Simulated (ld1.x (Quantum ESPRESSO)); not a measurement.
## Plane-wave convergence, TM semilocal potential for Np (Z = 93)

| Property | Result |
| --- | --- |
| Element | Np (Z = 93) |
| Generator | ld1.x (Quantum ESPRESSO) 7.5 |
| Type | norm-conserving Troullier–Martins (semilocal form) |
| Functional | LDA (PZ) |
| Relativity | scalar-relativistic |
| Frozen core | [Xe] 4f14 5d10 6s2 |
| Valence charge | 13 |
| Reference configuration | 5f4 6p6 6d1 7s1.75 7p0 (charge +0.25) |
| Partial waves | 7s (bound): rc 3.15 bohr; 6p (bound): rc 2.70 bohr; 5f (bound): rc 1.00 bohr; 6d (bound): rc 3.30 bohr |
| Local potential | the d channel |
| Core correction | Bessel-smoothed model core inside 0.85 bohr |

The pseudo-atom Hamiltonian at the reference potential is diagonalised in spherical Bessel functions j_l(qr) that vanish at 20 bohr, with q² up to the cutoff. All-electron valence levels (Ry): 7s -0.4211, 6p -1.8803, 7p -0.1631, 5f -0.4308, 6d -0.2764.

Q: How do the lowest levels (Ry) of each channel move with the cutoff, and are there ghosts?

A:

```csv
cutoff (Ry),s #1,p #1,p #2,f #1,f #2,d #1,d #2,Σ f·Δε (mRy)
8,-0.4203,-1.8696,-0.1681,0.0581,0.1529,-0.2705,0.0090,2026.2
15,-0.4209,-1.8788,-0.1728,0.0578,0.1503,-0.2764,0.0084,1962.3
21,-0.4211,-1.8802,-0.1729,0.0575,0.1478,-0.2764,0.0084,1953.0
35,-0.4211,-1.8803,-0.1730,0.0544,0.1145,-0.2764,0.0084,1939.7
45,-0.4211,-1.8803,-0.1730,-0.0066,0.0634,-0.2764,0.0084,1695.9
60,-0.4211,-1.8803,-0.1730,-0.1630,0.0600,-0.2764,0.0084,1070.0
90,-0.4211,-1.8803,-0.1730,-0.3434,0.0593,-0.2764,0.0084,348.6
110,-0.4211,-1.8803,-0.1730,-0.3936,0.0592,-0.2764,0.0084,147.6
160,-0.4211,-1.8803,-0.1730,-0.4269,0.0591,-0.2764,0.0084,14.7
200,-0.4211,-1.8803,-0.1730,-0.4302,0.0591,-0.2764,0.0084,1.4
300,-0.4211,-1.8803,-0.1730,-0.4305,0.0591,-0.2764,0.0084,0.1
400,-0.4211,-1.8803,-0.1730,-0.4305,0.0591,-0.2764,0.0084,0.0
```

Result: no extra level below or beside the all-electron valence levels (s, p, f, d tested); the semilocal form is local in each channel, so this says nothing of the separable form that plane-wave codes build from it; 10 mRy is reached at 180 Ry and 1 mRy at 230 Ry.

1 of 9 tests not solved or not reliable.

The calculation behind this took 2.8 s of wall time on one thread (processor not recorded).
